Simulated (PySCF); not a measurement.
Match the calculated data to a structure.

All candidates are C4H9NOSi2.

* Rotational structure: rotational constants A, B, C: 2.471, 0.534, 0.495 GHz [GFN2-xTB]
* UV, strongest line: among the 8 lowest singlet transitions: S3 at 5.44 eV (228 nm, f = 0.165) [TDDFT CAM-B3LYP/def2-SVPD]
* 13C NMR: chemical shifts (computed TMS as zero) by class: 188.2 (1 C), 108.5 (1 C), 104.7 (1 C), 36.7 (1 C) ppm [GIAO PBE0/pcSseg-1]
* Dipole: 2.41 D [CAM-B3LYP/def2-SVPD]
* Triplet: lowest triplet excitation (Tamm–Dancoff): 3.45 eV [TDA CAM-B3LYP/def2-SVPD]
* Polarisability: 116.7 au [CAM-B3LYP/def2-SVPD]

Electronic properties: PySCF, gas phase, density fitting. Levels stand in brackets. Isolated species at its GFN2-xTB geometry (one conformer only). GFN2-xTB frequencies show an imaginary mode (20i cm⁻¹), so this geometry is no minimum at that level. NMR values are class means; diastereotopic atoms form classes of their own.

Problem. Which candidate is it?
A. `CC(=O)C#C[Si@H](N)[SiH3]`
B. `[H]/N=C\C(C=O)=C/[SiH2][SiH3]`
C. `C=CC[Si@H](C#N)O[SiH3]`
D. `N#C[C@]([SiH3])(C=O)C[SiH3]`

Solution. A. It is `CC(=O)C#C[Si@H](N)[SiH3]`. Numbering: `[CH3:1][C:2](=[O:3])[C:4]#[C:5][Si@H:6]([NH2:7])[SiH3:8]`. Its formula, C4H9NOSi2, gives 3 degrees of unsaturation: 0 rings and 3 π bonds in the structure found. 4 carbons fall into 4 classes; from least to most shielded: ketone carbonyl carbon [C2] (188.2 ppm), alkyne carbon [C4] (108.5 ppm), alkyne carbon [C5] (104.7 ppm), methyl carbon next to a carbonyl [C1] (36.7 ppm). The optimised geometry has point group C1 and is an asymmetric top.

The others, at the same levels:
- `C=CC[Si@H](C#N)O[SiH3]` fails: its computed 13C shifts are 139.1 (1 C), 126.0 (1 C), 123.4 (1 C), 30.3 (1 C) ppm, rotational constant A is 1.404 GHz (against 2.471 GHz) and smallest rotational constant is 0.643 GHz (against 0.495 GHz).
- `N#C[C@]([SiH3])(C=O)C[SiH3]` fails: its computed 13C shifts are 199.4 (1 C), 122.8 (1 C), 39.9 (1 C), 10.3 (1 C) ppm, rotational constant A is 1.716 GHz (against 2.471 GHz) and smallest rotational constant is 0.913 GHz (against 0.495 GHz).
- `[H]/N=C\C(C=O)=C/[SiH2][SiH3]` fails: its computed 13C shifts are 200.8 (1 C), 169.3 (1 C), 166.7 (1 C), 145.5 (1 C) ppm, lowest triplet excitation (Tamm–Dancoff) is 2.95 eV (against 3.45 eV) and strongest line among the 8 lowest singlet transitions is S3 at 5.18 eV (239 nm, f = 0.402) (against S3 at 5.44 eV).

Each candidate is one conformer, not necessarily the lowest. Dipoles, sizes and rotational constants follow the conformer. The torsions of the flexible species, by atom-mapped SMILES:
- `[CH3:1][C:2](=[O:3])[C:4]#[C:5][Si@H:6]([NH2:7])[SiH3:8]`: H–N7–Si6–C5 61°, H–N7–Si6–C5 -78°
- `[CH2:1]=[CH:2][CH2:3][Si@H:4]([C:5]#[N:6])[O:7][SiH3:8]`: C1–C2–C3–Si4 108°, C2–C3–Si4–C5 173°, C3–Si4–O7–Si8 59°
- `[N:1]#[C:2][C@:3]([SiH3:4])([CH:5]=[O:6])[CH2:7][SiH3:8]`: C2–C3–C5–O6 -149°, C2–C3–C7–Si8 60°
- `[H]/[N:1]=[CH:2]\[C:3]([CH:4]=[O:5])=[CH:6]/[SiH2:7][SiH3:8]`: N1–C2–C3–C4 1°, C2–C3–C4–O5 -3°, C3–C6–Si7–Si8 63°

Wall-clock times with 17 atoms in the input: PBE0/pcSseg-1 NMR shielding (4 runs), 36 to 83 s each; TDDFT B3LYP/def2-SVPD, 67 s; TDDFT PBE0/def2-SVPD, 1.9 min; TDDFT CAM-B3LYP/def2-SVPD (2 runs), 2.3 to 2.4 min each. They ran on one thread of Arm Neoverse N1 or Arm Neoverse V1. The times give a sense of scale, and aren't a controlled comparison. The hosts were shared with other jobs, which can slow a run.
